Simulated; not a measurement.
`C[S][Zn][Cl]` and `C[S][Zn][NH2]` differ in one atom or group.

PBE0-D4/def2-TZVP geometries, multiplicity 1. Each molecule was computed in one conformer, which needn't be the lowest.

Scalar relativity is left out up to krypton.

| property | `C[S][Zn][Cl]` |
| --- | --- |
| HOMO energy (B3LYP/def2-TZVPP) / eV | -6.86 |
| LUMO energy (B3LYP/def2-TZVPP) / eV | -1.45 |
| HOMO energy (PBE0/def2-TZVPP) / eV | -7.08 |
| HOMO energy (PBE/def2-TZVPP) / eV | -5.91 |
| HOMO–LUMO gap (PBE0/def2-TZVPP) / eV | 5.94 |
| HOMO–LUMO gap (ωB97M-V/def2-TZVPP) / eV | 9.78 |

Give the same properties after the change, and the shifts. (Best estimate.)

Computed: 
```csv
property,`C[S][Zn][NH2]`,shift
HOMO energy (B3LYP/def2-TZVPP) / eV,-6.42,0.44
LUMO energy (B3LYP/def2-TZVPP) / eV,-0.78,0.67
HOMO energy (PBE0/def2-TZVPP) / eV,-6.64,0.44
HOMO energy (PBE/def2-TZVPP) / eV,-5.48,0.43
HOMO–LUMO gap (PBE0/def2-TZVPP) / eV,6.17,0.23
HOMO–LUMO gap (ωB97M-V/def2-TZVPP) / eV,9.82,0.04
```

With PBE0 the HOMO rises by 0.44 eV and the LUMO rises by 0.68 eV, so the gap widens by about 0.24 eV. PBE moves the HOMO by 0.43 eV and ωB97M-V by 0.43 eV. The zero-point energy changes by 61.8 kJ/mol with +6 modes.

B3LYP here is the variant with VWN-RPA as its local correlation; programs differ in this.

Positive LUMOs are unbound, so they and the gaps depend on the basis.

Wall-clock times of runs on species here (7 to 9 atoms): PBE0-D4/def2-TZVPP single point (2 runs), 2 to 3.1 s each; B97M-V/def2-TZVPP single point (2 runs), 4.2 to 9 s each; PBE0-D4/def2-TZVP relaxation (2 runs), 20 to 47 s each; PBE0-D4/def2-TZVP vibrational analysis (2 runs), 54 s to 2 min each. They ran on 4 threads of Arm Neoverse V1 or Intel Xeon 6975P-C. The hosts were shared, and the program was a development build.
